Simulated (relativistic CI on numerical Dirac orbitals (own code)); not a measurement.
**Energy levels of Am45+**

These numbers are calculated, not measured: Dirac-Coulomb-Breit CI, separate exchange-only KLI orbitals for each configuration, a model potential for QED, unscaled Slater integrals (own radial code, finite nucleus).

CI space (outside the closed core [Ar] 3d10): 4s²4p⁶4d¹⁰4f⁴, 4s²4p⁶4d¹⁰4f³5s, 4s²4p⁵4d¹⁰4f⁵, 4s²4p⁶4d¹⁰4f²5s², 4s4p⁶4d¹⁰4f⁵, 4s²4p⁶4d¹⁰4f²5s5p, 4s²4p⁶4d¹⁰4f³5d, 4s²4p⁶4d¹⁰4f²5p², 4s²4p⁶4d⁹4f³5s², 4s²4p⁶4d¹⁰4f³6s. Levels of other configurations are missing.

The lowest level is 4s²4p⁶4d¹⁰4f⁴ ⁵I4, with 46 % of that term; Hund's rules for 4s²4p⁶4d¹⁰4f⁴ give ⁵I with J = 4, in agreement.

| No. | Configuration | Term | J | E (eV) | % | Next component (%) | Landé g |
| --- | --- | --- | --- | --- | --- | --- | --- |
| 1 | 4s²4p⁶4d¹⁰4f⁴ | ⁵I | 4 | 0.0000 | 46 | 37 ³H | 0.748 |
| 2 | 4s²4p⁶4d¹⁰4f⁴ | ³F | 2 | 6.3256 | 36 | 18 ³D | 0.864 |
| 3 | 4s²4p⁶4d¹⁰4f⁴ | ⁵I | 5 | 13.2016 | 73 | 22 ³H | 0.934 |
| 4 | 4s²4p⁶4d¹⁰4f⁴ | ⁵I | 4 | 17.1096 | 32 | 21 ³G | 0.960 |
| 5 | 4s²4p⁶4d¹⁰4f⁴ | ³K | 6 | 18.1585 | 39 | 39 ⁵I | 0.976 |
| 6 | 4s²4p⁶4d¹⁰4f⁴ | ⁵F | 1 | 18.2953 | 62 | 32 ³D | 0.236 |
| 7 | 4s²4p⁶4d¹⁰4f⁴ | ³P | 0 | 18.9478 | 56 | 33 ⁵D |  |
| 8 | 4s²4p⁶4d¹⁰4f⁴ | ³K | 7 | 19.4359 | 36 | 34 ³L | 0.993 |
| 9 | 4s²4p⁶4d¹⁰4f⁴ | ³G | 3 | 19.9852 | 43 | 27 ⁵F | 0.969 |
| 10 | 4s²4p⁶4d¹⁰4f⁴ | ³M | 8 | 20.2523 | 30 | 25 ¹L | 1.006 |
| 11 | 4s²4p⁶4d¹⁰4f⁴ | ⁵G | 2 | 20.4233 | 42 | 15 ³F | 0.755 |
| 12 | 4s²4p⁶4d¹⁰4f⁴ | ⁵G | 3 | 21.1993 | 41 | 28 ³F | 1.052 |
| 13 | 4s²4p⁶4d¹⁰4f⁴ | ³P | 2 | 22.2322 | 30 | 25 ⁵S | 1.351 |
| 14 | 4s²4p⁶4d¹⁰4f⁴ | ³G | 5 | 24.5638 | 25 | 22 ³I | 1.066 |
| 15 | 4s²4p⁶4d¹⁰4f⁴ | ³F | 4 | 28.0821 | 24 | 22 ⁵F | 1.142 |
| 16 | 4s²4p⁶4d¹⁰4f⁴ | ⁵I | 6 | 30.1169 | 52 | 34 ³K | 0.991 |
| 17 | 4s²4p⁶4d¹⁰4f⁴ | ⁵D | 1 | 30.9767 | 65 | 34 ³P | 1.492 |
| 18 | 4s²4p⁶4d¹⁰4f⁴ | ⁵G | 4 | 32.2484 | 26 | 17 ³F | 1.115 |
| 19 | 4s²4p⁶4d¹⁰4f⁴ | ⁵I | 7 | 32.6334 | 52 | 37 ³L | 1.044 |
| 20 | 4s²4p⁶4d¹⁰4f⁴ | ³H | 6 | 33.7253 | 34 | 21 ³K | 1.076 |
| 21 | 4s²4p⁶4d¹⁰4f⁴ | ³M | 8 | 34.0829 | 40 | 33 ⁵I | 1.065 |
| 22 | 4s²4p⁶4d¹⁰4f⁴ | ⁵G | 5 | 34.6865 | 31 | 25 ³G | 1.165 |
| 23 | 4s²4p⁶4d¹⁰4f⁴ | ⁵D | 2 | 35.0845 | 31 | 17 ⁵S | 1.302 |
| 24 | 4s²4p⁶4d¹⁰4f⁴ | ³H | 4 | 35.1544 | 29 | 22 ⁵G | 0.997 |
| 25 | 4s²4p⁶4d¹⁰4f⁴ | ⁵D | 3 | 35.5153 | 26 | 19 ³D | 1.158 |
| 26 | 4s²4p⁶4d¹⁰4f⁴ | ³I | 5 | 35.9460 | 23 | 19 ⁵F | 1.064 |
| 27 | 4s²4p⁶4d¹⁰4f⁴ | ⁵F | 2 | 36.1800 | 45 | 32 ¹D | 1.001 |
| 28 | 4s²4p⁶4d¹⁰4f⁴ | ³G | 3 | 36.4802 | 43 | 26 ⁵F | 0.986 |
| 29 | 4s²4p⁶4d¹⁰4f⁴ | ³P | 1 | 37.4621 | 62 | 24 ⁵F | 1.015 |
| 30 | 4s²4p⁶4d¹⁰4f⁴ | ³M | 9 | 38.1845 | 71 | 29 ³L | 1.033 |

Energies count from the lowest computed level.

The mean weight of the leading LS term, summed over parents, in these 30 levels is 42 %, and that of the leading jj configuration (from the same eigenvectors) 88 %, so the LS labels are nominal.

At this charge energies of transitions that change n are usually good to better than 1 %, and those within a shell (Δn = 0) to a few per cent.

LS names give the leading component of a level, which can be under half, so a name can repeat, a term be missing and a line seem to break the LS rules.

Run time: the run behind this took 1.7 s of wall time on one thread (processor not recorded).
